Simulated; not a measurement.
Results of a calculation; reference values are marked as such.
The gold ion Au+, configuration [Xe] 4f14 5d10 (the NIST ground configuration). Code: a radial shooting solver on a logarithmic mesh with Libxc functionals. Model: scalar-relativistic Kohn-Sham, PBE, spin-polarised, spherical densities, finite nucleus; Fermi nuclear charge, rms radius 5.4371 fm.

Unscreened Slater integrals over Kohn-Sham orbitals (cm^-1). They are taken over the spin-up orbitals. Empty in this configuration: 6s.

integral    value
F0(5d,5d)  126780
F2(5d,5d)   64461
F4(5d,5d)   42252
F0(5d,5p)  147660
F2(5d,5p)   71183
G1(5d,5p)   84675
G3(5d,5p)   52165
F0(5d,4f)  166850
F2(5d,4f)   37022
F4(5d,4f)   16939
G1(5d,4f)   11643
G3(5d,4f)   11031
G5(5d,4f)  8843.3
F0(5d,5s)  153510
G2(5d,5s)   54381
F0(5d,6s)   88585
G2(5d,6s)   22066
F0(5p,5p)  183960
F2(5p,5p)   98986
F0(5p,4f)  227190
F2(5p,4f)   70114
G2(5p,4f)   26374
G4(5p,4f)   22373
F0(5p,5s)  196410
G1(5p,5s)  130640
F0(5p,6s)   93744
G1(5p,6s)  6471.6
F0(4f,4f)  402630
F2(4f,4f)  200060
F4(4f,4f)  127410
F6(4f,4f)   92229
F0(4f,5s)  255620
G3(4f,5s)   34737
F0(4f,6s)   98703
G3(4f,6s)  2411.4
F0(5s,5s)  212580
F0(5s,6s)   95010
G0(5s,6s)  3506.5
F0(6s,6s)   74895

Run time: the run behind this took 0.41 s (wall time) on one thread (processor not recorded).
